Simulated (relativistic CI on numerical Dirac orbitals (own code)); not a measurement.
Radial Dirac CI calculation of Si XII.

Command:

```sh
python run_levels.py task.json out
```

Input:

```
atom Si  Z=14  charge=11  electrons=3
nucleus A=28  rms_radius_fm=3.1224
hamiltonian dirac-coulomb  breit=on  qed=on  c_scale=1
orbitals kli  potential=per-configuration
slater_scale 1
correlation none
mixing on
grid step=0.0125 r_max=8.6
scf mixing=0.4 start=bare max_iterations=150 tolerance=2e-08 node_fill=0.05
configurations
  [He] 2s
  [He] 2p
  [He] 3s
end
```

Output:

```
SCF 1: [He] 2s
 iter      energy (Ha)   residual   last orbital (Ha)
    1      -206.715318   1.22e+00    -24.58034
    2      -206.945697   7.38e-01    -22.37129
    3      -207.075835   1.70e-02    -19.22199
    4      -207.075827   1.91e-03    -19.21992
    5      -207.075835   1.63e-05    -19.21796
    6      -207.075836   7.11e-07    -19.21793
    7      -207.075836   9.13e-09    -19.21792
SCF 2: [He] 2p
 iter      energy (Ha)   residual   last orbital (Ha)
    1      -205.688915   1.27e+00    -24.51600
    2      -205.997219   7.65e-01    -21.94016
    3      -206.169349   2.17e-02    -18.31603
    4      -206.169704   3.30e-03    -18.31863
    5      -206.169697   3.42e-05    -18.31547
    6      -206.169697   1.43e-06    -18.31531
    7      -206.169697   5.49e-08    -18.31531
    8      -206.169697   7.93e-10    -18.31531
SCF 3: [He] 3s
 iter      energy (Ha)   residual   last orbital (Ha)
    1      -195.932045   1.20e+00    -10.91744
    2      -196.096988   7.24e-01     -9.85028
    3      -196.190685   1.59e-02     -8.34714
    4      -196.190702   8.72e-03     -8.34607
    5      -196.190700   6.60e-05     -8.34381
    6      -196.190701   2.45e-06     -8.34380
    7      -196.190701   1.36e-07     -8.34380
    8      -196.190701   1.23e-09     -8.34380
orbital energies (Ha): 1s -85.2987  2s -19.2179
configuration averages (Ha): Dirac-Coulomb, Breit, QED
  2s                            -207.075836    0.036960    0.035321
  2p                            -206.169697    0.037359    0.033382
  3s                            -196.190701    0.034969    0.034006
levels: no., configuration, term, J, E (cm-1), weight
   1 2s                     2S   1/2              0.0  1.00
   2 2p                     2P*  1/2         193118.4  1.00
   3 2p                     2P*  3/2         201239.7  1.00
   4 3s                     2S   1/2        2388238.7  1.00
lowest total energy -207.003554 Ha
end: converged
```

Against the reference input this run has: start potential bare. The reference run ends at -207.003554 Ha with Breit and QED terms. The change (start potential bare) leaves the energy and the levels as they were.
